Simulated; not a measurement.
Task: All-electron atom: Cm II in [Rn] 5f7 6d1 7s1 (not the ground configuration). Calculated with a radial shooting solver on a logarithmic mesh with Libxc functionals: Dirac Kohn-Sham, BLYP, spin-unpolarised, spherical densities, finite nucleus; open shells fill j = l - 1/2 first; Fermi nuclear charge, rms radius 5.8153 fm.

Spin-orbit splittings of the eigenvalues, e(l+1/2) - e(l-1/2), with zeta = 2 splitting/(2l+1) and mean radii in bohr:

shell  occ.  splitting (eV)  zeta (eV)  <r> j=l-1/2  <r> j=l+1/2
2p        6            4740       3160      0.04254      0.05333
3p        6            1104      736.2       0.1292       0.1486
3d       10           218.5      87.41       0.1278       0.1334
4p        6               ?          ?       0.2961       0.3337
4d       10           53.29      21.32       0.3287       0.3397
4f       14           14.39      4.111       0.3250       0.3304
5p        6           73.30      48.87       0.6351       0.7149
5d       10           10.94      4.377       0.7899       0.8176
5f        7           1.383     0.3950        1.219        1.260
6p        6           11.81      7.876        1.504        1.759
6d        1          0.6709     0.2684        2.774        2.942

Estimate the 4p splitting.

Result: 294.1 eV (zeta = 196.1 eV).

Time and hardware: the calculation behind this needed 0.21 s on one thread of Arm Neoverse V2. The host was shared, so the time is rough.
